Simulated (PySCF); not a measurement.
B(Me)2(OMe) (C3H9BO), SMILES O(C)B(C)C. Atoms are numbered in the order given.

```xyz
14

B      0.2757     0.3572     0.1803
C      1.3832     1.4628     0.0210
H      2.2108     1.2766     0.7273
H      0.9773     2.4516     0.2966
H      1.7937     1.5201    -0.9970
C     -0.4685     0.0843     1.5490
H     -0.3242    -0.9607     1.8749
H     -1.5591     0.2162     1.4376
H     -0.1306     0.7412     2.3626
O     -0.0220    -0.3698    -0.9309
C     -0.9848    -1.3888    -0.9471
H     -1.0217    -1.8152    -1.9599
H     -0.7387    -2.1984    -0.2394
H     -1.9893    -1.0087    -0.6950
```

The structure is a stationary point at PBE0-D3(BJ)/def2-SVP. Other conformers were not sampled.

Two levels are set side by side: PBE/pcSseg-1 (PySCF) and B3LYP/pcSseg-1 (PySCF). GIAO shifts against BF3 (¹¹B), H2O (¹⁷O), TMS (¹H), TMS (¹³C) at the same level; non-relativistic, no solvent, atoms listed together averaged. Differences are taken from unrounded values.

| quantity | B3LYP |
|---|---|
| δ(¹¹B) of B1 (ppm) | 43.4 |
| δ(¹⁷O) of O10 (ppm) | 174.8 |
| δ(¹³C) of C11 (ppm) | 56.3 |

### Question
What does PBE give, and how far is it from B3LYP? (An estimate is asked for; the answer gives what the named calculation found.)

### Answer

```csv
quantity,PBE,PBE minus B3LYP
δ(¹¹B) of B1 (ppm),42.3,-1.1
δ(¹⁷O) of O10 (ppm),189.9,15.1
δ(¹³C) of C11 (ppm),57.0,0.7
```

Rough cost on one machine, each run with all the roots and properties that it gave: B3LYP against PBE within a factor of 2.
